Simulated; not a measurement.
## Molecular dynamics of C2H8BN

Input file:

```yaml
crystal:
  periodic: [false, false, false]
  atoms:
    - { symbol: B, position_ang: [-0.2226, 1.2673, 0.6668] }
    - { symbol: "N", position_ang: [-0.642, -0.3637, 0.0349] }
    - { symbol: C, position_ang: [0.2321, -1.4223, 0.4883] }
    - { symbol: C, position_ang: [-0.2095, 0.3447, -1.0765] }
    - { symbol: H, position_ang: [0.3151, 1.5845, -0.7121] }
    - { symbol: H, position_ang: [-1.1743, 1.9091, 0.826] }
    - { symbol: H, position_ang: [0.7467, 1.2129, 1.3033] }
    - { symbol: H, position_ang: [-0.0127, -1.6537, 1.5231] }
    - { symbol: H, position_ang: [0.0416, -2.3132, -0.1186] }
    - { symbol: H, position_ang: [1.302, -1.1823, 0.4223] }
    - { symbol: H, position_ang: [-1.0196, 0.6711, -1.7231] }
    - { symbol: H, position_ang: [0.6432, -0.0544, -1.6345] }
magnetization:
  spin_polarized: true
basis:
  gaussian: { orbitals: STO-3G }
hamiltonian:
  xc: lda
md:
  timestep: 0.5
  n_steps: 150
  ensemble: nve
  temperature: 100.0
  initial_velocities: maxwell_boltzmann
  seed: 813807
```

Command:

```bash
$ dft run input.yaml --threads 1 --pin off --max-ram 2048MiB --backend cpu --events-out ev --progress --plain --runs-dir out
```

It starts from a rough guess of a transition structure, not a stationary point.

Output, in part (one step line in 2, the closing report, with atoms numbered from 0):

```
md step     0: t =     0.00 fs  T =   100.0 K  F+E_penalty+E_count = -4272.82049792 eV  E_kin = 0.129260 eV  conserved = -4272.69123792 eV  (24 SCF iters)
md step     2: t =     1.00 fs  T =   113.4 K  F+E_penalty+E_count = -4272.83773720 eV  E_kin = 0.146625 eV  conserved = -4272.69111190 eV  (22 SCF iters)
md step     4: t =     2.00 fs  T =   176.5 K  F+E_penalty+E_count = -4272.91967923 eV  E_kin = 0.228082 eV  conserved = -4272.69159699 eV  (22 SCF iters)
md step     6: t =     3.00 fs  T =   267.3 K  F+E_penalty+E_count = -4273.03776064 eV  E_kin = 0.345494 eV  conserved = -4272.69226693 eV  (28 SCF iters)
md step     8: t =     4.00 fs  T =   355.6 K  F+E_penalty+E_count = -4273.15230109 eV  E_kin = 0.459706 eV  conserved = -4272.69259548 eV  (27 SCF iters)
md step    10: t =     5.00 fs  T =   426.3 K  F+E_penalty+E_count = -4273.24359600 eV  E_kin = 0.551095 eV  conserved = -4272.69250112 eV  (27 SCF iters)
md step    12: t =     6.00 fs  T =   483.7 K  F+E_penalty+E_count = -4273.31756811 eV  E_kin = 0.625282 eV  conserved = -4272.69228632 eV  (27 SCF iters)
md step    14: t =     7.00 fs  T =   538.2 K  F+E_penalty+E_count = -4273.38795023 eV  E_kin = 0.695692 eV  conserved = -4272.69225850 eV  (27 SCF iters)
md step    16: t =     8.00 fs  T =   591.4 K  F+E_penalty+E_count = -4273.45704307 eV  E_kin = 0.764506 eV  conserved = -4272.69253676 eV  (26 SCF iters)
md step    18: t =     9.00 fs  T =   631.4 K  F+E_penalty+E_count = -4273.50914321 eV  E_kin = 0.816198 eV  conserved = -4272.69294519 eV  (25 SCF iters)
md step    20: t =    10.00 fs  T =   640.9 K  F+E_penalty+E_count = -4273.52156802 eV  E_kin = 0.828405 eV  conserved = -4272.69316281 eV  (27 SCF iters)
md step    22: t =    11.00 fs  T =   610.6 K  F+E_penalty+E_count = -4273.48240347 eV  E_kin = 0.789306 eV  conserved = -4272.69309792 eV  (26 SCF iters)
md step    24: t =    12.00 fs  T =   544.6 K  F+E_penalty+E_count = -4273.39668634 eV  E_kin = 0.703934 eV  conserved = -4272.69275263 eV  (27 SCF iters)
md step    26: t =    13.00 fs  T =   460.4 K  F+E_penalty+E_count = -4273.28721430 eV  E_kin = 0.595115 eV  conserved = -4272.69209899 eV  (27 SCF iters)
md step    28: t =    14.00 fs  T =   389.6 K  F+E_penalty+E_count = -4273.19494896 eV  E_kin = 0.503575 eV  conserved = -4272.69137424 eV  (26 SCF iters)
md step    30: t =    15.00 fs  T =   366.5 K  F+E_penalty+E_count = -4273.16478639 eV  E_kin = 0.473742 eV  conserved = -4272.69104434 eV  (26 SCF iters)
md step    32: t =    16.00 fs  T =   407.0 K  F+E_penalty+E_count = -4273.21763386 eV  E_kin = 0.526053 eV  conserved = -4272.69158071 eV  (27 SCF iters)
md step    34: t =    17.00 fs  T =   488.2 K  F+E_penalty+E_count = -4273.32403183 eV  E_kin = 0.631000 eV  conserved = -4272.69303191 eV  (27 SCF iters)
md step    36: t =    18.00 fs  T =   553.4 K  F+E_penalty+E_count = -4273.40933070 eV  E_kin = 0.715295 eV  conserved = -4272.69403589 eV  (26 SCF iters)
md step    38: t =    19.00 fs  T =   576.5 K  F+E_penalty+E_count = -4273.43769235 eV  E_kin = 0.745212 eV  conserved = -4272.69248020 eV  (26 SCF iters)
md step    40: t =    20.00 fs  T =   629.9 K  F+E_penalty+E_count = -4273.50517156 eV  E_kin = 0.814183 eV  conserved = -4272.69098813 eV  (26 SCF iters)
md step    42: t =    21.00 fs  T =   763.7 K  F+E_penalty+E_count = -4273.68101575 eV  E_kin = 0.987179 eV  conserved = -4272.69383631 eV  (27 SCF iters)
md step    44: t =    22.00 fs  T =   862.3 K  F+E_penalty+E_count = -4273.81087539 eV  E_kin = 1.114549 eV  conserved = -4272.69632639 eV  (26 SCF iters)
md step    46: t =    23.00 fs  T =   812.9 K  F+E_penalty+E_count = -4273.74600960 eV  E_kin = 1.050726 eV  conserved = -4272.69528339 eV  (27 SCF iters)
md step    48: t =    24.00 fs  T =   649.6 K  F+E_penalty+E_count = -4273.53244140 eV  E_kin = 0.839618 eV  conserved = -4272.69282295 eV  (28 SCF iters)
md step    50: t =    25.00 fs  T =   481.4 K  F+E_penalty+E_count = -4273.31331207 eV  E_kin = 0.622316 eV  conserved = -4272.69099646 eV  (29 SCF iters)
md step    52: t =    26.00 fs  T =   395.2 K  F+E_penalty+E_count = -4273.20143057 eV  E_kin = 0.510855 eV  conserved = -4272.69057565 eV  (28 SCF iters)
md step    54: t =    27.00 fs  T =   411.0 K  F+E_penalty+E_count = -4273.22292852 eV  E_kin = 0.531215 eV  conserved = -4272.69171313 eV  (28 SCF iters)
md step    56: t =    28.00 fs  T =   474.9 K  F+E_penalty+E_count = -4273.30785971 eV  E_kin = 0.613848 eV  conserved = -4272.69401166 eV  (25 SCF iters)
md step    58: t =    29.00 fs  T =   491.2 K  F+E_penalty+E_count = -4273.32989644 eV  E_kin = 0.634862 eV  conserved = -4272.69503396 eV  (28 SCF iters)
md step    60: t =    30.00 fs  T =   441.0 K  F+E_penalty+E_count = -4273.26152198 eV  E_kin = 0.570023 eV  conserved = -4272.69149929 eV  (28 SCF iters)
md step    62: t =    31.00 fs  T =   477.3 K  F+E_penalty+E_count = -4273.30662664 eV  E_kin = 0.617011 eV  conserved = -4272.68961542 eV  (28 SCF iters)
md step    64: t =    32.00 fs  T =   664.9 K  F+E_penalty+E_count = -4273.55384520 eV  E_kin = 0.859406 eV  conserved = -4272.69443969 eV  (27 SCF iters)
md step    66: t =    33.00 fs  T =   813.3 K  F+E_penalty+E_count = -4273.74793169 eV  E_kin = 1.051307 eV  conserved = -4272.69662430 eV  (27 SCF iters)
md step    68: t =    34.00 fs  T =   807.2 K  F+E_penalty+E_count = -4273.73805426 eV  E_kin = 1.043429 eV  conserved = -4272.69462573 eV  (27 SCF iters)
md step    70: t =    35.00 fs  T =   716.9 K  F+E_penalty+E_count = -4273.61877561 eV  E_kin = 0.926700 eV  conserved = -4272.69207516 eV  (27 SCF iters)
md step    72: t =    36.00 fs  T =   657.1 K  F+E_penalty+E_count = -4273.54018150 eV  E_kin = 0.849314 eV  conserved = -4272.69086760 eV  (27 SCF iters)
md step    74: t =    37.00 fs  T =   686.1 K  F+E_penalty+E_count = -4273.57824881 eV  E_kin = 0.886856 eV  conserved = -4272.69139249 eV  (27 SCF iters)
md step    76: t =    38.00 fs  T =   780.4 K  F+E_penalty+E_count = -4273.70203332 eV  E_kin = 1.008782 eV  conserved = -4272.69325114 eV  (26 SCF iters)
md step    78: t =    39.00 fs  T =   856.2 K  F+E_penalty+E_count = -4273.80176729 eV  E_kin = 1.106696 eV  conserved = -4272.69507146 eV  (27 SCF iters)
md step    80: t =    40.00 fs  T =   844.4 K  F+E_penalty+E_count = -4273.78537977 eV  E_kin = 1.091433 eV  conserved = -4272.69394649 eV  (27 SCF iters)
md step    82: t =    41.00 fs  T =   810.2 K  F+E_penalty+E_count = -4273.73733130 eV  E_kin = 1.047251 eV  conserved = -4272.69008072 eV  (26 SCF iters)
md step    84: t =    42.00 fs  T =   904.9 K  F+E_penalty+E_count = -4273.86090771 eV  E_kin = 1.169644 eV  conserved = -4272.69126360 eV  (26 SCF iters)
md step    86: t =    43.00 fs  T =  1082.1 K  F+E_penalty+E_count = -4274.09437554 eV  E_kin = 1.398737 eV  conserved = -4272.69563899 eV  (26 SCF iters)
md step    88: t =    44.00 fs  T =  1163.1 K  F+E_penalty+E_count = -4274.19930572 eV  E_kin = 1.503439 eV  conserved = -4272.69586626 eV  (26 SCF iters)
md step    90: t =    45.00 fs  T =  1120.5 K  F+E_penalty+E_count = -4274.14177282 eV  E_kin = 1.448421 eV  conserved = -4272.69335134 eV  (27 SCF iters)
md step    92: t =    46.00 fs  T =  1059.5 K  F+E_penalty+E_count = -4274.06073968 eV  E_kin = 1.369573 eV  conserved = -4272.69116665 eV  (26 SCF iters)
md step    94: t =    47.00 fs  T =  1081.8 K  F+E_penalty+E_count = -4274.08901144 eV  E_kin = 1.398318 eV  conserved = -4272.69069348 eV  (26 SCF iters)
md step    96: t =    48.00 fs  T =  1210.1 K  F+E_penalty+E_count = -4274.25643622 eV  E_kin = 1.564130 eV  conserved = -4272.69230641 eV  (26 SCF iters)
md step    98: t =    49.00 fs  T =  1371.0 K  F+E_penalty+E_count = -4274.46731937 eV  E_kin = 1.772148 eV  conserved = -4272.69517090 eV  (26 SCF iters)
md step   100: t =    50.00 fs  T =  1448.9 K  F+E_penalty+E_count = -4274.56847025 eV  E_kin = 1.872875 eV  conserved = -4272.69559567 eV  (26 SCF iters)
md step   102: t =    51.00 fs  T =  1448.0 K  F+E_penalty+E_count = -4274.56287022 eV  E_kin = 1.871719 eV  conserved = -4272.69115113 eV  (25 SCF iters)
md step   104: t =    52.00 fs  T =  1539.3 K  F+E_penalty+E_count = -4274.68058100 eV  E_kin = 1.989719 eV  conserved = -4272.69086195 eV  (26 SCF iters)
md step   106: t =    53.00 fs  T =  1734.4 K  F+E_penalty+E_count = -4274.93716508 eV  E_kin = 2.241887 eV  conserved = -4272.69527781 eV  (25 SCF iters)
md step   108: t =    54.00 fs  T =  1863.9 K  F+E_penalty+E_count = -4275.10499464 eV  E_kin = 2.409244 eV  conserved = -4272.69575082 eV  (25 SCF iters)
md step   110: t =    55.00 fs  T =  1890.5 K  F+E_penalty+E_count = -4275.13725845 eV  E_kin = 2.443670 eV  conserved = -4272.69358845 eV  (26 SCF iters)
md step   112: t =    56.00 fs  T =  1903.3 K  F+E_penalty+E_count = -4275.15207381 eV  E_kin = 2.460216 eV  conserved = -4272.69185774 eV  (26 SCF iters)
md step   114: t =    57.00 fs  T =  1983.2 K  F+E_penalty+E_count = -4275.25523547 eV  E_kin = 2.563427 eV  conserved = -4272.69180816 eV  (24 SCF iters)
md step   116: t =    58.00 fs  T =  2132.7 K  F+E_penalty+E_count = -4275.45056372 eV  E_kin = 2.756766 eV  conserved = -4272.69379736 eV  (26 SCF iters)
md step   118: t =    59.00 fs  T =  2258.6 K  F+E_penalty+E_count = -4275.61672567 eV  E_kin = 2.919506 eV  conserved = -4272.69721939 eV  (26 SCF iters)
md step   120: t =    60.00 fs  T =  2213.1 K  F+E_penalty+E_count = -4275.55953475 eV  E_kin = 2.860610 eV  conserved = -4272.69892477 eV  (27 SCF iters)
md step   122: t =    61.00 fs  T =  1954.6 K  F+E_penalty+E_count = -4275.22035483 eV  E_kin = 2.526463 eV  conserved = -4272.69389209 eV  (26 SCF iters)
md step   124: t =    62.00 fs  T =  1710.0 K  F+E_penalty+E_count = -4274.89950300 eV  E_kin = 2.210377 eV  conserved = -4272.68912642 eV  (26 SCF iters)
md step   126: t =    63.00 fs  T =  1665.5 K  F+E_penalty+E_count = -4274.84622004 eV  E_kin = 2.152786 eV  conserved = -4272.69343402 eV  (26 SCF iters)
md step   128: t =    64.00 fs  T =  1666.3 K  F+E_penalty+E_count = -4274.84979948 eV  E_kin = 2.153909 eV  conserved = -4272.69589002 eV  (27 SCF iters)
md step   130: t =    65.00 fs  T =  1583.3 K  F+E_penalty+E_count = -4274.74084845 eV  E_kin = 2.046537 eV  conserved = -4272.69431136 eV  (27 SCF iters)
md step   132: t =    66.00 fs  T =  1463.7 K  F+E_penalty+E_count = -4274.58416806 eV  E_kin = 1.891982 eV  conserved = -4272.69218588 eV  (27 SCF iters)
md step   134: t =    67.00 fs  T =  1399.7 K  F+E_penalty+E_count = -4274.50035227 eV  E_kin = 1.809193 eV  conserved = -4272.69115913 eV  (26 SCF iters)
md step   136: t =    68.00 fs  T =  1435.1 K  F+E_penalty+E_count = -4274.54712503 eV  E_kin = 1.855043 eV  conserved = -4272.69208244 eV  (27 SCF iters)
md step   138: t =    69.00 fs  T =  1522.5 K  F+E_penalty+E_count = -4274.66291498 eV  E_kin = 1.967942 eV  conserved = -4272.69497253 eV  (27 SCF iters)
md step   140: t =    70.00 fs  T =  1533.0 K  F+E_penalty+E_count = -4274.67897939 eV  E_kin = 1.981613 eV  conserved = -4272.69736592 eV  (27 SCF iters)
md step   142: t =    71.00 fs  T =  1385.3 K  F+E_penalty+E_count = -4274.48498890 eV  E_kin = 1.790583 eV  conserved = -4272.69440552 eV  (27 SCF iters)
md step   144: t =    72.00 fs  T =  1216.2 K  F+E_penalty+E_count = -4274.26234767 eV  E_kin = 1.572089 eV  conserved = -4272.69025881 eV  (27 SCF iters)
md step   146: t =    73.00 fs  T =  1183.5 K  F+E_penalty+E_count = -4274.22310327 eV  E_kin = 1.529768 eV  conserved = -4272.69333517 eV  (27 SCF iters)
md step   148: t =    74.00 fs  T =  1177.6 K  F+E_penalty+E_count = -4274.21794605 eV  E_kin = 1.522178 eV  conserved = -4272.69576794 eV  (27 SCF iters)
md step   150: t =    75.00 fs  T =  1079.0 K  F+E_penalty+E_count = -4274.08938684 eV  E_kin = 1.394763 eV  conserved = -4272.69462356 eV  (24 SCF iters)
Total energy: -4274.08940932 eV, -157.0698887108 hartree
Atom 0 at    -0.607586     1.005150     1.205289 Å, force     0.761642    -2.551064    -3.452345 eV/Å
Atom 1 at     0.040393     0.111800     0.027574 Å, force    -3.021535     1.886968     2.742596 eV/Å
Atom 2 at     0.239841    -1.320216     0.464180 Å, force    -0.299758    -1.030020    -1.825345 eV/Å
Atom 3 at    -0.404016     0.129931    -1.474423 Å, force     3.862785     1.902946     0.896617 eV/Å
Atom 4 at     0.435546     0.620536    -2.118400 Å, force    -1.181208    -0.823306     1.019199 eV/Å
Atom 5 at    -0.679568     2.205617     1.299234 Å, force     0.221386    -0.851162    -0.721002 eV/Å
Atom 6 at    -1.200414     0.307998     1.971150 Å, force     0.917708     0.372120     0.334080 eV/Å
Atom 7 at    -0.315594    -1.703710     1.342685 Å, force     0.074358     0.802435     0.283674 eV/Å
Atom 8 at    -0.104086    -1.964916    -0.388389 Å, force     0.124860     0.155166     0.525288 eV/Å
Atom 9 at     1.313133    -1.580045     0.556105 Å, force     0.118890     0.335452     0.410675 eV/Å
Atom 10 at    -1.277774     0.755385    -1.639817 Å, force    -0.932317    -0.059244     0.045178 eV/Å
Atom 11 at    -0.457436    -0.920262    -1.780315 Å, force    -0.646811    -0.140292    -0.258615 eV/Å
Dipole moment:     0.002084    -0.265411    -0.288231 e Å
```

The run went to its last step. The conserved energy stayed within 0.64 meV per atom of its start (net change -0.28 meV per atom), so the integration is sound. The system heated up, since it started high on the potential surface and ran downhill. A run of 0.075 ps of so small a system gives no equilibrium averages. The orbitals stay closed-shell, which can raise the energy where a bond breaks towards radicals; this wasn't checked here. Limits of this set-up: minimal basis.

The step under study would form B1–H5 and break B1–N2, C4–H5. These pairs go: B1–H5 1.51 → 3.50 Å, B1–N2 1.80 → 1.61 Å, C4–H5 1.39 → 1.17 Å. In the last frame they stand as before the step (other bonds may differ from the relaxed reactants and products). Also parted: B1–C4 1.97 → 2.83 Å. It ends as one piece, C2H8BN. Pairs count as bonded within 1.25 times the sum of covalent radii (0.12 Å more for H–H).

Last frame:

```xyz
12
Properties=species:S:1:pos:R:3
B -0.608 1.005 1.205
N 0.040 0.112 0.028
C 0.240 -1.320 0.464
C -0.404 0.130 -1.474
H 0.435 0.621 -2.118
H -0.680 2.206 1.299
H -1.200 0.308 1.971
H -0.316 -1.704 1.343
H -0.104 -1.965 -0.388
H 1.313 -1.580 0.556
H -1.278 0.755 -1.640
H -0.457 -0.920 -1.780
```

The run took 3.2 min on 1 thread of Arm Neoverse V2, with other jobs on the host, peak memory 0.09 GiB.
